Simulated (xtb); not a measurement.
xtb input (GFN1-xTB):

```bash
xtb mol.xyz --gfn 1 --opt tight --chrg 0 --uhf 0
```
mol.xyz:
```
3

Cd     0.00000000     0.00000000     0.00000000
F     -0.00000000    -0.00000000    -1.93349430
F      0.00000000     0.00000000     1.93349430
```

End of the output:

```
         :::::::::::::::::::::::::::::::::::::::::::::::::::::
         ::                     SUMMARY                     ::
         :::::::::::::::::::::::::::::::::::::::::::::::::::::
         :: total energy             -11.103393245927 Eh    ::
         :: gradient norm              0.000003872190 Eh/a0 ::
         :: HOMO-LUMO gap              3.693279663488 eV    ::
         ::.................................................::
         :: SCC energy               -11.108796869716 Eh    ::
         :: -> electrostatic           0.073934063521 Eh    ::
         :: repulsion energy           0.005765652502 Eh    ::
         :: dispersion energy         -0.000362028713 Eh    ::
         :: halogen bond corr.         0.000000000000 Eh    ::
         :: add. restraining           0.000000000000 Eh    ::
         :: total charge              -0.000000000000 e     ::
         :::::::::::::::::::::::::::::::::::::::::::::::::::::

           -------------------------------------------------
          |                Property Printout                |
           -------------------------------------------------

    * Orbital Energies and Occupations

         #    Occupation            Energy/Eh            Energy/eV
      -------------------------------------------------------------
         1        2.0000           -0.7582979             -20.6343
         2        2.0000           -0.7539078             -20.5149
         3        2.0000           -0.5152177             -14.0198
         4        2.0000           -0.4731388             -12.8748
         5        2.0000           -0.4731388             -12.8748
         6        2.0000           -0.4664881             -12.6938
         7        2.0000           -0.4664881             -12.6938
         8        2.0000           -0.4663412             -12.6898 (HOMO)
         9                         -0.3306157              -8.9965 (LUMO)
        10                         -0.1632257              -4.4416
        11                         -0.1632257              -4.4416
        12                          0.0413900               1.1263
      -------------------------------------------------------------
                  HL-Gap            0.1357255 Eh            3.6933 eV
             Fermi-level           -0.3984784 Eh          -10.8432 eV

  Mulliken/CM5 charges         n(s)   n(p)   n(d)
     1Cd    0.77159  0.95695   0.862  0.366  0.000
     2F    -0.38580 -0.47848   1.851  5.534  0.000
     3F    -0.38580 -0.47848   1.851  5.534  0.000

Wiberg/Mayer (AO) data.
largest (>0.10) Wiberg bond orders for each atom

 ---------------------------------------------------------------------------
     #   Z sym  total        # sym  WBO       # sym  WBO       # sym  WBO
 ---------------------------------------------------------------------------
     1  48 Cd   1.663 --     3 F    0.832     2 F    0.832
     2   9 F    1.018 --     1 Cd   0.832     3 F    0.187
     3   9 F    1.018 --     1 Cd   0.832     2 F    0.187
 ---------------------------------------------------------------------------

Topologies differ in total number of bonds
Writing topology from bond orders to xtbtopo.mol

 dipole moment from electron density (au)
     X       Y       Z
  -0.0000   0.0000   0.0000  total (Debye):    0.000

           -------------------------------------------------
          |                Geometry Summary                 |
           -------------------------------------------------

      molecular mass/u    :      150.4083641
   center of mass at/Å    :       -0.0000000       0.0000000       0.0000000
  moments of inertia/u·Å² :        0.3922295E-27   0.1291084E+03   0.1291084E+03
rotational constants/cm⁻¹ :        0.4297900E+29   0.1305696E+00   0.1305696E+00

 * 2 selected distances

     #   Z          #   Z                                           value/Å
     1  48 Cd       2   9 F                                       1.8433324 (max)
     1  48 Cd       3   9 F                                       1.8433324 (min)

 * 1 distinct bonds (by element types)

   Z      Z             #   av. dist./Å        max./Å        min./Å
Note: The following floating-point exceptions are signalling: IEEE_UNDERFLOW_FLAG IEEE_DENORMAL
normal termination of xtb
   9 F   48 Cd          2     1.8433324     1.8433324     1.8433324

optimized geometry written to: xtbopt.xyz

           -------------------------------------------------
          | TOTAL ENERGY              -11.103393245927 Eh   |
          | GRADIENT NORM               0.000003872190 Eh/α |
          | HOMO-LUMO GAP               3.693279663488 eV   |
           -------------------------------------------------

------------------------------------------------------------------------
------------------------------------------------------------------------
 total:
 SCF:
 ANC optimizer:
```
